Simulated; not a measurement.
The numbers below are computed, except where a source is named.
Polarisability of the radon ion Rn8+, [Xe] 4f14 5d10, at imaginary frequency. Level of theory: scalar-relativistic Kohn-Sham, LDA (Slater exchange, Perdew-Wang correlation), spin-polarised, spherical densities, finite nucleus; Fermi nuclear charge, rms radius 5.6915 fm (a radial shooting solver on a logarithmic mesh with Libxc functionals). Response by self-consistent Sternheimer equations with the Hartree and adiabatic LDA kernel, the relativistic mass of each level held fixed and spin-orbit coupling left out.

w (hartree),alpha1(iw) (bohr^3),alpha2(iw) (bohr^5)
0.00266,1.522,2.345
0.0143,1.522,2.345
0.0360,1.522,2.344
0.0697,1.521,2.342
0.118,1.519,2.336
0.186,1.516,2.324
0.280,1.508,2.298
0.413,1.493,2.248
0.605,1.462,2.154
0.892,1.399,1.994
1.35,1.274,1.749
2.12,1.042,1.417
3.59,0.6874,0.9913
6.94,0.3128,0.4921
17.5,0.08405,0.1173

Static values: alpha1 = 1.522 bohr^3 (0.2255 angstrom^3; uncoupled 2.337), alpha2 = 2.345 bohr^5, alpha3 = 4.724 bohr^7. C6 = 5.746, C8 = 41.42, triple-dipole C9 = 6.301 atomic units. One-pole (London) frequency 4 C6 / (3 alpha1^2) = 3.308 hartree, against 5.397 for minus the highest occupied eigenvalue.

Timing: the run behind this took 1.7 s of wall time on one thread (processor not recorded).
